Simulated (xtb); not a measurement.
C₂H₅ (SMILES [CH2]C), doublet, at a GFN2-xTB geometry.

The xtb input:
```
$ xtb mol.xyz --gfn 1 --uhf 1 --json

# file mol.xyz
7

C     -0.02614715    -0.68564880    -0.01471818
C      0.00914777     0.78429993     0.01653914
H      0.98817534    -1.11000404    -0.01568722
H     -0.53087951    -1.08690884     0.86435588
H     -0.52155198    -1.05009079    -0.91400379
H      0.10921562     1.30609826     0.94783358
H      0.05703688     1.34899869    -0.89342413
```

Question: What does this run give for the dipole moment, total energy, partial charges in atom order?

Answer: 
```yaml
dipole_moment: 0.52 D
total_energy: -6.8377 Eh
partial_charges_in_atom_order: C1 -0.06, C2 -0.11, H3 0.04, H4 0.03, H5 0.03, H6 0.03, H7 0.03
```
